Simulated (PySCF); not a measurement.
CH$_{8}$GeN$_{2}$O (SMILES C[O][GeH]([NH2])[NH2]), singlet, geometry from GFN2-xTB; PBE/6-31G run with PySCF.

This input is right and runs as meant.

The PySCF input:
```python
from pyscf import gto, scf, dft

mol = gto.M(
    atom='''
Ge    0.23422223   -0.02531368    0.36971444
N     1.67765933   -1.02980467    0.00594444
N     0.70798311    1.73011495    0.40870509
O    -0.90502273   -0.47859144   -0.92867208
C    -2.29222226   -0.25609543   -0.93969811
H    -0.38077136   -0.35375573    1.70315488
H     1.55761731   -1.71662613   -0.72356059
H     2.54571006   -0.53667109   -0.13786728
H     1.01997752    2.12588456   -0.46775639
H     0.05373845    2.37277054    0.83079257
H    -2.52530359    0.76968494   -1.24065206
H    -2.74547858   -0.44342941    0.03734207
H    -2.72658284   -0.94468793   -1.66729699
''',
    basis='6-31g',
    verbose=4,
)

mf = dft.RKS(mol)
mf.xc = 'pbe'
mf.kernel()
```

It converges to -2303.66563 Eh.

Edit:
```diff
 mf = dft.RKS(mol)
-mf.xc = 'pbe'
+mf.xc = 'pbe,lyp'
 mf.kernel()
```

What does the program do after this edit?

The correlation part of another functional was typed. The run ends without an error, but with the wrong result: -2303.68860 Eh against -2303.66563 Eh for the correct input (-14.42 kcal/mol). Signs: functional in use pbe,lyp in place of pbe.

Edit:
```diff
 mf = dft.RKS(mol)
-mf.xc = 'pbe'
+mf.xc = ',pbe'
 mf.kernel()
```

What happens when this is run?

A comma was put ahead of the name, which keeps the correlation part alone. The run doesn't converge: `SCF not converged.`.
